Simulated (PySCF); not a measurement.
Method: PBE-D3(BJ)/def2-TZVP // TPSSh-D3(BJ)/def2-TZVP run with PySCF. All species are isolated molecules in the gas phase. One relaxed conformer stands for a flexible species; it need not be the lowest. 

Reference species (SMILES): `[SiH3]CC[SiH3]` (Si–C–C–Si torsion 180°) (neutral, multiplicity 1).

| Property | Result |
|---|---|
| HOMO | -6.83 eV |
| LUMO | -0.42 eV |

Changed species: `C[SiH2][SiH2]C` (C–Si–Si–C torsion 180°).

Q: Give the shifts of the HOMO and LUMO.

A: the HOMO rises by 0.24 eV, to -6.59 eV; the LUMO falls by 0.32 eV, to -0.74 eV.
